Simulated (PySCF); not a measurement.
Al(H)2(F)(OMe2) (C2H8AlFO), SMILES COC.[F][AlH2] (of its parts, which are bonded in the computed structure), neutral, multiplicity 1.

Geometry: ωB97X-D3(BJ)/def2-SVP. The structure was generated by enumeration; whether it is a known compound was not checked.

Vertical ionisation energy (IE) and electron affinity (EA) in eV. Rows of orbital energies are one-electron estimates. Where ΔSCF, EOM or ADC give a negative EA the extra electron is unbound and the value depends on the basis.

```json
[
 {"level": "−ε(HOMO), −ε(LUMO), M06-2X/def2-TZVP (PySCF)", "IE": "8.73", "EA": "-0.93"},
 {"level": "−ε(HOMO), −ε(LUMO), PBE/def2-TZVP (PySCF)", "IE": "6.23", "EA": "0.53"}
]
```
